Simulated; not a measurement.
Reaction (formal exchange of groups at the Si–C bond): `C[SiH2]C(=O)O` + `C1[SiH2][SiH2]1` → `C[SiH2]C1[SiH2][SiH2]1` + `O=CO`

Calculated with an electronic-structure code (gas phase, PBE0-D4/def2-TZVP geometries, no zero-point term in ΔE). CCSD(T)/CBS adds triple-zeta CCSD(T) − MP2 to the extrapolated MP2 energy (def2 sets, frozen cores). This one scheme is used for every species. One conformer a species, not always the lowest. Close contacts that the SMILES don't draw, and that count in the energies: H···Si 1.62 Å in `C[SiH2]C1[SiH2][SiH2]1`.

```csv
level,ΔE (kcal/mol)
HF/CBS(def2),6.5
MP2/CBS(def2),0.8
```

Question: What does CCSD(T)/CBS give? (An estimate is asked.)

Answer: the program gave: +1.4 kcal/mol. The listed levels differ from it by 5.1, -0.6 kcal/mol.

Largest T1 diagnostic among the species: 0.016.

The D4 term adds −3.7 kcal/mol with B3LYP and −2.1 kcal/mol with PBE0; it sums over pairs of atoms, weighted by their polarisabilities, and B3LYP, whose exchange is more repulsive, gets the larger term. In def2-TZVPP, CCSD(T) changes the Hartree–Fock value by −5.7 kcal/mol (the triples alone add −0.7 kcal/mol) and MP2 changes it by −6.3 kcal/mol.

B3LYP here is the variant with VWN-RPA as its local correlation; programs differ in this.

CCSD(T)/CBS has its own doubt, a few kJ/mol and more with outer-core shells, so smaller differences from it don't rank the levels.

Wall times of runs on species here (5 to 15 atoms): PBE0-D4/def2-TZVPP single point (4 runs), 1.6 to 3 s each on 2 to 4 threads, plus one NVIDIA H100 GPU for one of the runs; PBE0-D4/def2-TZVP vibrational analysis (3 runs), 51 s to 2.3 min each on 2 to 4 threads. They ran on various AMD EPYC and Arm Neoverse processors. The hosts and some GPUs were shared, and the program was a development build.
